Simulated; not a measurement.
P IV, 12 electrons, occupied as [Ne] 3s1.5 3d0.5 (fractional occupations, a model configuration). Calculated with a radial shooting solver on a logarithmic mesh with Libxc functionals: non-relativistic Kohn-Sham, OLYP, spin-polarised, spherical densities, point nucleus; open shells are filled with parallel spins first.

Unscreened Slater integrals over Kohn-Sham orbitals (cm^-1). They are taken over the spin-up orbitals. Empty in this configuration: 3p.

integral,value
"F0(3d,3d)",90873
"F2(3d,3d)",45749
"F4(3d,3d)",29338
"F0(3d,3s)",101970
"G2(3d,3s)",47296
"F0(3d,2p)",120570
"F2(3d,2p)",17161
"G1(3d,2p)",9945.6
"G3(3d,2p)",5570.7
"F0(3d,2s)",120500
"G2(3d,2s)",7857.3
"F0(3d,3p)",98370
"F2(3d,3p)",49390
"G1(3d,3p)",61982
"G3(3d,3p)",38048
"F0(3s,3s)",118470
"F0(3s,2p)",155920
"G1(3s,2p)",12156
"F0(3s,2s)",154610
"G0(3s,2s)",9679.6
"F0(3s,3p)",113030
"G1(3s,3p)",76226
"F0(2p,2p)",418400
"F2(2p,2p)",193290
"F0(2p,2s)",397510
"G1(2p,2s)",236420
"F0(2p,3p)",145630
"F2(2p,3p)",26285
"G0(2p,3p)",10874
"G2(2p,3p)",10800
"F0(2s,2s)",383760
"F0(2s,3p)",143940
"G1(2s,3p)",8428.3
"F0(3p,3p)",108350
"F2(3p,3p)",56083

Derived for the open shells (J is the average intra-shell exchange parameter used in DFT+U). 3d: Racah B = F2/49 - 5 F4/441 = 601.0 cm^-1, C = 35 F4/441 = 2328 cm^-1, C/B = 3.87, F4/F2 = 0.641, J = (F2 + F4)/14 = 5363 cm^-1.

Timing: the calculation behind this needed 0.13 s (wall time) on one thread (processor not recorded).
